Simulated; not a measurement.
`[SiH3][O][Mg][O][SiH3]`. Charge 0, multiplicity 1.

Cartesian coordinates in Å:
```
Si 1.113 2.711 -1.717
O 0.592 1.420 -0.901
Mg 0.008 -0.003 0.000
O -0.576 -1.427 0.902
Si -1.115 -2.711 1.717
H 2.572 2.610 -2.012
H 0.397 2.854 -3.018
H 0.894 3.966 -0.939
H -0.022 -3.699 1.953
H -1.662 -2.314 3.047
H -2.202 -3.408 0.969
```

Question: List the harmonic frequencies (cm⁻¹, unscaled) at PBE0-D4/def2-TZVP. (Best estimate.)

Answer: the program gave: 17i, 36, 36, 76, 76, 165, 166, 316, 648, 733, 733, 734, 734, 957, 957, 958, 958, 992, 1000, 1093, 1122, 2185, 2185, 2185, 2185, 2196, 2198.

Wall time of a run on this molecule: PBE0-D4/def2-TZVP vibrational analysis, 2 min. It ran on 4 threads of Arm Neoverse V2. Shared host; development build.
